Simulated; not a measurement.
The polonium ion Po2+, 82 electrons, occupied as [Hg] 6p2. Method: scalar-relativistic Kohn-Sham, XLYP, spin-unpolarised, spherical densities, finite nucleus; Fermi nuclear charge, rms radius 5.5628 fm; computed with a radial shooting solver on a logarithmic mesh with Libxc functionals.

Radial electron density D(r) = 4 pi r^2 rho(r):

```
   r/bohr * D(r) (the largest magnitude, 156, reaches the edge; | marks zero)
0.0008071 |   *
 0.001085 |    *
 0.001471 |       *
 0.001993 |           *
 0.002701 |                 *
 0.003632 |                       *
 0.004922 |                              *
  0.00667 |                                     *
 0.008968 |                                        *
  0.01215 |                                        *
  0.01647 |                                     *
  0.02232 |                                    *
  0.03001 |                                           *
  0.04068 |                                                     *
  0.05513 |                                                      *
  0.07412 |                                             *
   0.1005 |                                              *
   0.1361 |                                                    *
   0.1845 |                                       *
   0.2481 |                              *
   0.3362 |                                   *
   0.4556 |                         *
   0.6126 |            *
   0.8302 |         *
    1.125 |     *
    1.525 |  *
     2.05 |*
    2.779 *
    3.766 *
    5.063 *
    6.861 *
```

D(r) has 4 maxima, at r = 0.0101, 0.0481, 0.133, 0.339 bohr, and minima at 0.0200, 0.0856, 0.240 bohr, inside which lie 1.88, 10.99, 29.99 electrons.

The run behind this needed 0.16 s on one thread (processor not recorded).
